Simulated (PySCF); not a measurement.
Open-shell species derived from `c1ccc2c(c1)C2`. All by UKS B3LYP (pcH-1 on C H) in PySCF, non-relativistic with spin–orbit coupling as a perturbation, on GFN2-xTB geometries; isolated species, one conformer each; SCF stability not tested; anions may not bind their extra electron in the gas phase. Couplings are magnitudes for isotopes of over 50 % abundance, averaged over nuclei equivalent by connectivity (but not across a short bond from an atom whose three angles sum to over 350°); populations are Mulliken's. The geometries weren't refined by DFT: couplings that depend on bond lengths, twists or pyramidal angles can differ widely from those at the functional's own minimum, by a factor of two or more for some ions and for spin on atoms past the first row.

```json
{"species": "[CH]1C=C2CC2=C[CH+]1 (charge +1 and doublet state)", "change": "electron removed", "⟨S²⟩": "0.764", "g1": "2.0020", "g2": "2.0024", "g3": "2.0035", "largest spin population on": "carbon bonded to 3 C (0.34)", "largest couplings": "2 × 1H 180 MHz, 2 × 1H 19 MHz, 2 × 1H 16 MHz"}
{"species": "[CH]1c2ccccc21", "change": "H removed from sp3 C", "⟨S²⟩": "0.759", "g1": "2.0022", "g2": "2.0026", "g3": "2.0031", "largest spin population on": "carbon bonded to 2 C and H (0.57)", "largest couplings": "1 × 1H 43 MHz, 2 × 1H 14 MHz, 2 × 1H 9 MHz"}
{"species": "[CH]1C=C2CC2=C[CH-]1 (charge -1 and doublet state)", "change": "electron added", "⟨S²⟩": "0.762", "g1": "2.0024", "g2": "2.0026", "g3": "2.0032", "largest spin population on": "carbon bonded to 2 C and H (0.41)", "largest couplings": "2 × 1H 11 MHz, 2 × 1H 8 MHz, 2 × 1H 4 MHz"}
```

(1) Predict the same entries for `C1=CC[C]2CC2=C1` [radical] (H added to aryl C).

(2) How many first-order lines does each doublet give under fast tumbling, over what width, and where is its centre at 9.5 GHz?

Answers

(1) ⟨S²⟩: 0.786; g1: 2.0022; g2: 2.0028; g3: 2.0029; largest spin population on: carbon bonded to 2 C and H (0.54); largest couplings: 2 × 1H 157 MHz, 2 × 1H 45 MHz, 1 × 1H 35 MHz, 1 × 1H 23 MHz, and 1 smaller. The largest Mulliken spin populations are on C7 (+0.54), C4 (+0.48), C2 (+0.37) and C6 (-0.21). Three atoms exceed +0.15. The angles at C7 add up to 360.0°, so it is planar. (Numbering: [CH:1]1=[CH:2][CH2:3][C:4]2[CH2:5][C:6]2=[CH:7]1 (hydrogens: H8 on C1; H9 on C2; H10, H11 on C3; H12, H13 on C5; H14 on C7).)

(2) 
```csv
species,lines,width (mT),centre (mT)
C1=CC[C]2CC2=C1,72,16.8,338.93
[CH]1C=C2CC2=C[CH+]1 (charge +1 and doublet state),27,15.4,338.93
[CH]1c2ccccc21,18,3.2,338.93
[CH]1C=C2CC2=C[CH-]1 (charge -1 and doublet state),27,1.6,338.91
```

Splittings under 0.05 mT aren't counted.

Means can hide wide spreads in the frozen geometry: [CH]1C=C2CC2=C[CH+]1 (charge +1 and doublet state), 2 × 1H from 120 to 240 MHz (mean 180); [CH]1C=C2CC2=C[CH-]1 (charge -1 and doublet state), 2 × 1H from -26 to 3 MHz (mean -11); [CH]1C=C2CC2=C[CH-]1 (charge -1 and doublet state), 2 × 1H from -13 to -3 MHz (mean -8). The drawing needn't show where the spin sits: the atom drawn as the radical centre holds a spin population of 0.48 in C1=CC[C]2CC2=C1, 0.23 in [CH]1C=C2CC2=C[CH+]1 (charge +1 and doublet state), 0.57 in [CH]1c2ccccc21 and 0.41 in [CH]1C=C2CC2=C[CH-]1 (charge -1 and doublet state).

Time and hardware: 4 timed runs behind this (inputs of 12 to 14 atoms) took 38 to 54 s of wall time each, on one thread (processor not recorded).
